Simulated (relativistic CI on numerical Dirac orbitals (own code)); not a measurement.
## U⁴⁺: 4f photoemission

Computed with this model: Dirac-Coulomb-Breit CI, KLI orbitals optimised for each configuration, model QED (radiative potential, 1s self-energy scaled to tabulated hydrogen-like ionisation energies), valence Slater integrals scaled by 0.8, multiplet model of photoemission in the sudden approximation; configurations [Rn] 5f2 → [Xe] 4f13 5d10 5f2 6s2 6p6; 80 K; Lorentzian 0.5 eV and Gaussian 0.6 eV FWHM. Energies are those of the free ion, without screening or charge transfer. The energies are binding energies and can lie tens of eV above those of solids. S is read from ⟨S²⟩ = S(S + 1).

Computed curve for free ion, scaled to 100 at the maximum (points under 2 are left out and the grid is thinned):

Energy (eV), Intensity and a bar:
```
    424.7        2.1 
    425.1        3.0 
    425.4        4.0 #
    425.8        6.7 #
    426.1       11.3 ###
    426.5       29.7 #########
    426.8       59.6 ##################
    427.2       95.2 #############################
    427.5       99.5 ##############################
    427.9       78.9 ########################
    428.2       54.0 ################
    428.6       33.3 ##########
    428.9       23.1 ######
    429.3       12.1 ###
    429.7        6.3 #
    430.0        4.3 #
    430.4        2.9 
    430.7        2.2 
    432.7        2.7 
    433.0        3.4 
    433.4        2.4 
    435.8        2.3 
    436.2        3.3 
    436.5        4.7 #
    436.9        9.5 ##
    437.2       20.1 ######
    437.6       50.2 ###############
    438.0       67.1 ####################
    438.3       64.8 ###################
    438.7       48.3 ##############
    439.0       33.5 ##########
    439.4       24.2 #######
    439.7       16.9 #####
    440.1        7.7 ##
    440.4        4.6 #
    440.8        2.8 
    441.1        2.0 
    448.3        4.8 #
    448.6        5.2 #
    449.0        2.4
```

The ground state has S = 0.93, and the centroid lies at 432.34 eV.
